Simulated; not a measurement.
The uranium ion U38+, 54 electrons, occupied as [Kr] 4d10 4f8.

Calculated with a radial shooting solver on a logarithmic mesh with Libxc functionals: scalar-relativistic Kohn-Sham, SCAN, spin-polarised, spherical densities, finite nucleus; open shells are filled with parallel spins first (spin-orbit coupling, left out, can overturn this in heavy ions); meta-GGA in the generalised Kohn-Sham scheme; Fermi nuclear charge, rms radius 5.8571 fm.

Energy parts (eV):
part                       energy
total                  -739250.09
kinetic                 871653.09
electron-nucleus      -1793249.80
Hartree                 193687.42
exchange-correlation    -11340.81

Orbitals (lengths in bohr, moments of r in powers of bohr; <r^-3> diverges for s and p1/2):
orbital  occ.  eigenvalue (eV)  <r^-3>
1s up       1        -117473.7       -
1s down     1        -117473.7       -
2s up       1        -23153.19       -
2s down     1        -23152.53       -
2p up       3        -19483.80   47550
2p down     3        -19483.23   47550
3s up       1        -6901.848       -
3s down     1        -6892.743       -
3p up       3        -5876.784   11620
3p down     3        -5866.453   11660
3d up       5        -4987.438    1289
3d down     5        -4978.706    1294
4s up       1        -2717.345       -
4s down     1        -2701.365       -
4p up       3        -2366.033    3357
4p down     3        -2351.121    3329
4d up       5        -2018.621   354.6
4d down     5        -2003.355   351.1
4f up       7        -1670.131   84.47
4f down     1        -1652.009   83.98

The highest occupied level is 4f down at -1652.0 eV. The density falls to 0.001 e/bohr^3 at r = 1.01 bohr. For comparison, the ionisation energy in NIST's Atomic Spectra Database is 1670 eV (theoretical). In exact Kohn-Sham theory the highest level is minus the ionisation energy; the functional's error, spin-orbit coupling or QED terms that a run lacks, the filling of open shells and the uncertainty of a tabulated value can all part the two. Spin moment in Bohr magnetons: 6. Summed over all electrons, <r^2> = 3.628 bohr^2, which gives a Langevin (diamagnetic) susceptibility term of -2.87 x 10^-6 cm^3/mol. The spin density at the nucleus is -134.8 e/bohr^3 (1s -0.1, 2s -38.6, 3s -297.8, 4s 201.7). The electron density at the nucleus is 6.752e+06 e/bohr^3 (large components only).

Empty levels of this run are not shown, since the potential may be unsettled where no density lies.

Cost: the calculation behind this needed 0.21 s of wall time on one thread (processor not recorded).
